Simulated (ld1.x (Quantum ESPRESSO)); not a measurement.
# Building the TM potential for cadmium (Cd) (Wu–Cohen, fully relativistic).

- Element: Cd
- Generator: ld1.x (Quantum ESPRESSO) 7.5
- Type: norm-conserving Troullier–Martins (Kleinman–Bylander form)
- Functional: Wu–Cohen
- Relativity: fully relativistic
- Frozen core: [Ar] 3d10
- Valence charge: 20
- Reference configuration: 4s2 4p6 4d10 5s2 5p0
- Partial waves: 4s (bound): rc 1.05 bohr; 4p (bound): rc 1.45 bohr; 4d (bound): rc 1.30 bohr
- Local potential: the d channel
- Core correction: none

Open shells are filled in proportion to 2j + 1 (rel_dist='average').

Occupied shells without a wave of their own: 5s. They enter only through the test configuration that unscreens the potential.

All-electron outer shells of the reference configuration (Wu–Cohen, scalar-relativistic, ld1.x):

| shell | level (eV) | outermost node (bohr) | outermost maximum (bohr) |
| --- | --- | --- | --- |
| 3p | -601.24 | 0.14 | 0.32 |
| 3d | -393.71 | – | 0.27 |
| 4s | -105.86 | 0.43 | 0.79 |
| 4p | -66.92 | 0.43 | 0.84 |
| 4d | -11.72 | 0.42 | 0.98 |
| 5s | -5.70 | 1.07 | 2.32 |
| 5p | -1.12 | 1.20 | 3.25 |

Does the generator finish with these settings?

Yes, a potential is produced.

What does a ghost test show?

No extra level below or beside the all-electron valence levels (s, p1/2, p3/2, d3/2, d5/2, f tested).

Tests: 4s2 4p6 4d10 5s1 5p0; 4s2 4p6 4d10 5s0 5p0; 4s2 4p6 4d9 5s0 5p0; 4s2 4p5 4d10 5s2 5p0; 4s2 4p6 4d10 5s0 5p1; 4s1 4p6 4d10 5s2 5p0; 4s2 4p6 4d9 5s2 5p1. Which has the largest error in its energy relative to the reference configuration, and how large is it?

4s2 4p6 4d9 5s0 5p0, with -437 meV (all-electron minus pseudo) on +64.43 eV.

Timing: the calculation behind this needed 3.3 s (wall time) on one thread (processor not recorded).
